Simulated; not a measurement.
Relaxations of different proposals for one formula. SiI2. Multiplicity 1 throughout.

Calculation: PBE/def2-TZVP with def2 ECPs, restricted as run.

```tsv
	start	first stationary point	final structure	point group	ΔE (kcal/mol)
A	linear	saddle of order 2 (D∞h; linear; against the end: I–Si 2.63 against 2.50 Å; sorted bond angles differing by up to 76°)	same bonds, bent, 104°	C2v	0.0
B	bent 150	minimum	same bonds, bent, 104°	C2v	0.0
C	bent 90	minimum	same bonds, bent, 104°	C2v	0.0
D	bent 120	minimum	same bonds, bent, 104°	C2v	0.0
```

A symmetric start tends to keep its symmetry and may stop on a saddle point; such points were followed down their imaginary modes. ΔE is the electronic energy of the final structure above the lowest one found. Bonds are judged by distance (1.2 times the sum of covalent radii, 1.32 for bridging hydrogen, 1.5 where pieces are held stiffly; atoms across a flat four-ring of two O, N, S or halogen bridges, and doubly bridged s-block atoms, are not joined). An optimiser finds the nearest stationary point, so a lower structure may exist.
